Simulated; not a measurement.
Reactions of C3H7FO (`COCCF`).

Isolated molecules relaxed with PBE0-D4/def2-TZVP; ΔE leaves out vibrations. CCSD(T)/CBS is the MP2 limit (def2-TZVPP, def2-QZVPP) plus CCSD(T) − MP2 in def2-TZVPP, frozen cores. This one scheme is used for every species. Functionals use def2-TZVPP. Each species was taken in one conformer, which may not be the lowest.

| reaction | CCSD/CBS(def2) (kcal/mol) | PBE0-D4 (kcal/mol) | HF/CBS(def2) (kcal/mol) | CCSD(T)/CBS(def2) (kcal/mol) |
| --- | --- | --- | --- | --- |
| `COCCF` + `OC(F)[SiH3]` → `FCOC(F)[SiH3]` + dimethyl ether | 4.2 | 3.8 | 1.8 | 4.1 |
| `COCCF` + HCl → `COCCCl` + H–F | -5.7 | -4.7 | -1.1 | -6.4 |
| `COCCF` + `O=CO` → `COCOC=O` + fluoromethane | 7.1 | 7.3 | 4.9 | 6.9 |
| `COCCF` + `CC(O)F` → `CC(F)OCCF` + CH₃OH | 1.0 | 1.7 | 1.1 | 0.9 |
| `COCCF` + NH₃ → `COCN` + fluoromethane | 5.6 | 4.8 | 4.1 | 5.7 |
| `COCCF` + `CBN` → `CBNCF` + dimethyl ether | 3.3 | 2.6 | 2.0 | 3.2 |

Largest T1 diagnostic: 0.016, for `O=CO`.

Wall times of runs on species here: PBE0-D4/def2-TZVP vibrational analysis (12 runs), 1.2 s to 3.9 min each. They ran on 2 to 4 threads of various AMD EPYC, Arm Neoverse and Intel Xeon processors (where recorded). Some shared hosts; development build.
